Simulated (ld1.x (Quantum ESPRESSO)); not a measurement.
**Building the PAW potential for indium (In) (BLYP, scalar-relativistic).**

In, PAW, made with ld1.x (Quantum ESPRESSO) 7.5 (BLYP, scalar-relativistic). Core [Kr], reference 4d10 5s1 5p0 (charge +2). Waves: 5s (bound): rcut 1.65, rcutus 1.85 bohr; 5s channel at -0.85 Ry: rcut 1.65, rcutus 1.85 bohr; 5p (bound, empty): rcut 1.90, rcutus 2.50 bohr; 5p channel at -0.45 Ry: rcut 1.90, rcutus 2.50 bohr; 4d (bound): rcut 1.10, rcutus 1.25 bohr; 4d channel at 0.75 Ry: rcut 1.10, rcutus 1.25 bohr. Local part: all-electron potential smoothed inside 0.95 bohr (lloc = -2). Core correction: Bessel-smoothed model core, default radius (core density twice the valence density). Augmentation charge: GAUSS, radius 1.10 bohr.

Question: Does this generation succeed?

Answer: No. ld1.x (Quantum ESPRESSO) 7.5 stopped with "run_pseudo: Errors in PS-KS equation": the pseudo-atom solver did not find the valence states with the expected number of nodes, which is the usual sign of a ghost state. Before that it printed "Warning: n=1, l=0 expected 0 nodes, found 1".

Run time: the calculation behind this lasted 0.63 s of wall time on one thread (processor not recorded).
